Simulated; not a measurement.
Values are calculated unless marked as measured or tabulated.
Species: the silver ion Ag2+. Configuration: [Kr] 4d9 (the NIST ground configuration).

Level of theory: Dirac Kohn-Sham, BLYP, spin-unpolarised, spherical densities, point nucleus; open shells are shared between the two j in proportion to 2j + 1 (a radial shooting solver on a logarithmic mesh with Libxc functionals).

Energy parts (eV):
part                       energy
total                 -144675.471
kinetic                151419.679
electron-nucleus      -349842.748
Hartree                 57811.856
exchange-correlation    -4064.258

Orbitals (lengths in bohr, moments of r in powers of bohr):
orbital,occ.,eigenvalue (eV),<r^2>,<1/r>
1s1/2,2,-25342.63,0.001308,49.44
2s1/2,2,-3749.816,0.02140,11.39
2p1/2,2,-3486.594,0.01599,11.37
2p3/2,4,-3311.172,0.01732,10.68
3s1/2,2,-705.7718,0.1554,3.982
3p1/2,2,-601.0779,0.1508,3.888
3p3/2,4,-570.1250,0.1599,3.721
3d3/2,4,-384.6896,0.1409,3.558
3d5/2,6,-378.4552,0.1437,3.514
4s1/2,2,-117.4411,0.9367,1.526
4p1/2,2,-84.3836,1.086,1.405
4p3/2,4,-79.2178,1.156,1.352
4d3/2,3.6,-29.1653,2.041,1.030
4d5/2,5.4,-28.5475,2.095,1.016
5s1/2,0,-21.0275,7.259,0.5046
5p1/2,0,-14.9317,10.30,0.4189
5p3/2,0,-14.4861,10.84,0.4071

The highest occupied level is 4d5/2 at -28.547 eV. Summed over all electrons, <r^2> = 30.15 bohr^2, which gives a Langevin (diamagnetic) susceptibility term of -23.9 x 10^-6 cm^3/mol. For comparison, the ionisation energy in NIST's Atomic Spectra Database is 34.8 eV (semi-empirical). In exact Kohn-Sham theory the highest level is minus the ionisation energy, but local and semilocal functionals leave it too shallow, through self-interaction and a potential that decays too fast; potentials with the right tail come closer.

Beside tabulated values, note that spin-unpolarised runs miss the spin-polarisation part of the exchange energy of open shells.

Run time: the calculation behind this took 0.13 s of wall time on one thread (processor not recorded).
